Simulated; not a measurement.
All-electron atom: Zn12+ in [Ne] 3s1 3p6 3d1 (not the ground configuration).

All-electron calculation, scalar-relativistic Kohn-Sham, PBE, spin-polarised, spherical densities, finite nucleus; open shells are filled with parallel spins first; Fermi nuclear charge, rms radius 3.9283 fm. Program: a radial shooting solver on a logarithmic mesh with Libxc functionals.

Energy parts (eV):
part                       energy
total                  -47095.029
kinetic                 47885.325
electron-nucleus      -106631.371
Hartree                 13275.581
exchange-correlation    -1624.564

Orbitals (lengths in bohr, moments of r in powers of bohr):
| orbital | occ. | eigenvalue (eV) | <r^4> |
|---|---|---|---|
| 1s up | 1 | -9896.350 | 0.00002986 |
| 1s down | 1 | -9895.447 | 0.00002986 |
| 2s up | 1 | -1532.338 | 0.006179 |
| 2s down | 1 | -1530.159 | 0.006153 |
| 2p up | 3 | -1378.476 | 0.004562 |
| 2p down | 3 | -1376.641 | 0.004538 |
| 3s up | 1 | -450.6773 | 0.2630 |
| 3s down | 0 | -445.5014 | 0.2670 |
| 3p up | 3 | -402.8047 | 0.2789 |
| 3p down | 3 | -397.7415 | 0.2839 |
| 3d up | 1 | -329.1581 | 0.2576 |
| 3d down | 0 | -324.2319 | 0.2636 |

The highest occupied level is 3d up at -329.16 eV. The configuration is held as typed, so some empty levels lie below it. The spin density at the nucleus is 214.8 e/bohr^3 (1s 1.3, 2s -1.3, 3s 214.7). Summed over all electrons, <r^2> = 3.763 bohr^2, which gives a Langevin (diamagnetic) susceptibility term of -2.98 x 10^-6 cm^3/mol. The density falls to 0.001 e/bohr^3 at r = 1.63 bohr.

Time and hardware: the run behind this took 0.09 s of wall time on one thread (processor not recorded).
